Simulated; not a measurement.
`CN1CBC1`, relaxed with RKS PBE-D4/def2-SVP in the Gaussian-basis code of the program from a rough embedded geometry. The force threshold is 0.03 eV/Å; the program also tests the step.

The species carries charge 0 and has multiplicity 1.

Start:

```xyz
13

C    -0.285    1.345   -0.655
N    -0.181   -0.061   -0.765
C    -0.898   -0.714    0.309
B     0.399   -1.373    1.056
C     1.084   -0.521   -0.183
H    -1.377    1.692   -0.937
H    -0.110    1.747    0.366
H     0.346    1.854   -1.365
H    -1.522   -1.595   -0.148
H    -1.495   -0.092    0.946
H     0.722   -1.375    2.153
H     1.756    0.267    0.121
H     1.561   -1.174   -0.898
```

```csv
step,energy (eV),largest force (eV/Å),largest move (Å)
1,-5393.4158,4.805,0.000
2,-5394.5420,1.375,0.199
3,-5394.6524,0.377,0.139
4,-5394.7071,0.275,0.200
5,-5394.7644,0.191,0.197
6,-5394.8027,0.226,0.196
7,-5394.8264,0.319,0.199
8 (rejected),-5394.7621,0.768,0.094
9,-5394.8340,0.100,0.047
10,-5394.8351,0.054,0.024
11,-5394.8354,0.021,0.013
```

End:

```xyz
13

C    -0.381    1.344   -0.890
N    -0.142   -0.045   -0.584
C    -0.922   -0.684    0.496
B     0.400   -1.441    0.922
C     1.170   -0.441   -0.031
H    -1.419    1.483   -1.257
H    -0.237    2.026   -0.006
H     0.308    1.683   -1.692
H    -1.862   -1.198    0.197
H    -1.196    0.027    1.330
H     0.693   -2.352    1.665
H     1.642    0.356    0.614
H     1.946   -0.757   -0.764
```

Hardware: 4 threads of a server CPU on a shared host. Wall time 14 s, peak host memory 0.15 GiB.
